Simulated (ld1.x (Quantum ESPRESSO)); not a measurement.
# Varying the ultrasoft potential for astatine (At)

Base potential:

```
Element                 : astatine (At)
Generator               : ld1.x (Quantum ESPRESSO) 7.5
Type                    : ultrasoft
Functional              : PBE
Relativity              : scalar-relativistic
Frozen core             : [Xe] 4f14
Valence charge          : 17
Reference configuration : 5d10 6s1.5 6p5.5
Partial waves           : 6s (bound): rcut 1.55, rcutus 1.80 bohr; 6s channel at 0.3 Ry: rcut 1.55, rcutus 1.80 bohr; 6p (bound): rcut 1.60, rcutus 2.15 bohr; 6p channel at 1.5 Ry: rcut 1.60, rcutus 2.15 bohr; 5d (bound): rcut 1.15, rcutus 1.40 bohr; 5d channel at 1.5 Ry: rcut 1.15, rcutus 1.40 bohr
Local potential         : all-electron potential smoothed inside 1.70 bohr (lloc = -1)
Core correction         : none
Augmentation charge     : PSQ, radius 1.25 bohr
```

All-electron outer shells of the reference configuration (PBE, scalar-relativistic, ld1.x):

| shell | level (eV) | outermost node (bohr) | outermost maximum (bohr) |
| --- | --- | --- | --- |
| 5s | -187.38 | 0.43 | 0.74 |
| 5p | -117.67 | 0.46 | 0.82 |
| 5d | -40.40 | 0.49 | 0.97 |
| 6s | -19.85 | 0.93 | 1.70 |
| 6p | -6.98 | 1.07 | 2.16 |

Cutoffs, loose and tight: the cutoffs (Ry, on a coarse ladder) from which the occupation-weighted sum of valence levels, in a spherical-Bessel basis at the reference potential, stays within 10 and 1 mRy of its value at 400 Ry. They do not see the model core or the augmentation charge, which bear on the density cutoff. Test errors are all-electron minus pseudo excitation energies from the reference, over the configurations 5d10 6s2 6p5; 5d10 6s2 6p4; 5d10 6s2 6p3; 5d10 6s2 6p2; 5d10 6s1 6p6; 5d9 6s2 6p5; 5d10 6s2 6p5.3. A dash means not determined; rows that change the core or the reference have their own tests.

A true bound ghost makes a file unfit for plane-wave use even where its test errors are small: the radial tests pick states by their node count and pass the ghost by.

```csv
change,outcome,"cutoff, loose","cutoff, tight",bound ghosts,largest test error (meV)
base,generated,80 Ry,140 Ry,s,-26
"waves 6s (bound): rcut 1.55, rcutus 2.70 bohr; 6s channel at 0.3 Ry: rcut 1.55, rcutus 2.70 bohr",generated,80 Ry,140 Ry,s,-25
"waves 5d (bound): rcut 1.15, rcutus 1.90 bohr; 5d channel at 1.5 Ry: rcut 1.15, rcutus 1.90 bohr",failed: chargeps: negative rho,–,–,–,–
"waves 6p (bound): rcut 1.60, rcutus 2.18 bohr; 6p channel at 1.5 Ry: rcut 1.60, rcutus 2.18 bohr",generated,80 Ry,140 Ry,s,-26
local potential all-electron potential smoothed inside 1.95 bohr (lloc = -1),generated,80 Ry,140 Ry,none,-24
local potential all-electron potential smoothed inside 2.32 bohr (lloc = -1),generated,80 Ry,140 Ry,none,-24
"wave 6p channel at 1.5 Ry: rcut 1.60, rcutus 2.15 bohr becomes 6p channel at -0.22 Ry: rcut 1.60, rcutus 2.15 bohr",generated,80 Ry,140 Ry,s,-25
functional LDA (PZ),generated,80 Ry,140 Ry,s,-28
"all radii scaled by about 0.76 (s 1.36, p 1.62, d 1.06 bohr, rcut 1.16/1.20/0.86); local potential all-electron potential smoothed inside 1.28 bohr (lloc = -1); augmentation PSQ, radius 0.94 bohr",failed: chargeps: negative rho,–,–,–,–
"core [Xe] 4f14 5d10, valence charge 7; reference 6s2 6p5; waves now 6s (bound): rcut 1.25, rcutus 1.45 bohr; 6s channel at 0.3 Ry: rcut 1.25, rcutus 1.45 bohr; 6p (bound): rcut 1.85, rcutus 2.50 bohr; 6p channel at 1.5 Ry: rcut 1.85, rcutus 2.50 bohr; local potential all-electron potential smoothed inside 2.40 bohr (lloc = -1); core correction Bessel-smoothed model core, default radius (core density twice the valence density); augmentation PSQ, radius 1.10 bohr",failed: chargeps: negative rho,–,–,–,–
```

Problem. What comes out with this change to the base: reference 5d10 6s2 6p4?

Solution. outcome: generated; cutoff, loose: 80 Ry; cutoff, tight: 140 Ry; bound ghosts: s; largest test error (meV): -70 over the solved tests; 2 of 7 tests not solved or not reliable.

Cost: 11 timed runs behind this (3 unconverged or failed) lasted 0.2 to 6 s of wall time each (median 2.5 s), on one thread (processor not recorded).
